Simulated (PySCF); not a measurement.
Here is a job for PySCF.
```python
from pyscf import gto, scf, mp

mol = gto.Mole()
mol.atom = '''
    C     0.000000    0.000000    0.000000
'''
mol.basis = '6-31g*'
mol.charge = 0
mol.spin = 2
mol.verbose = 4
mol.build()

mf = scf.UHF(mol)
mf.kernel()

pt = mp.MP2(mf)
pt.kernel()
print('E(MP2) = %.10f' % pt.e_tot)
```

What does this run give for the total energy, MP2 correlation energy, SCF-reference <S^2>, SCF-reference dipole moment, number of basis functions, SCF-reference HOMO energy?


| Property | Result |
|---|---|
| total energy | -37.733091 Ha |
| MP2 correlation energy | -0.0525 Eh |
| SCF-reference <S^2> | 2.005 |
| SCF-reference dipole moment | 0.00 D |
| number of basis functions | 14 |
| SCF-reference HOMO energy | -11.68 eV |

These values belong to the state on which the SCF converged, which isn't shown to be the lowest.
